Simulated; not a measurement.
Results of a calculation; reference values are marked as such.
The beryllium ion Be+, configuration [He] 2s1. Code: a radial shooting solver on a logarithmic mesh with Libxc functionals. Model: Dirac Kohn-Sham, PBE, spin-unpolarised, spherical densities, point nucleus.

X-ray form factor f0, the Fourier transform of the density (f0(0) = 3):

| sin(theta)/lambda (1/angstrom) | f0 (electrons) |
|---|---|
| 0.05 | 2.884 |
| 0.1 | 2.602 |
| 0.15 | 2.286 |
| 0.2 | 2.025 |
| 0.25 | 1.840 |
| 0.3 | 1.710 |
| 0.4 | 1.523 |
| 0.5 | 1.353 |
| 0.6 | 1.181 |
| 0.8 | 0.862 |
| 1 | 0.613 |
| 1.25 | 0.397 |
| 1.5 | 0.261 |
| 2 | 0.120 |

Cost: the calculation behind this took 0.06 s (wall time) on one thread (processor not recorded).
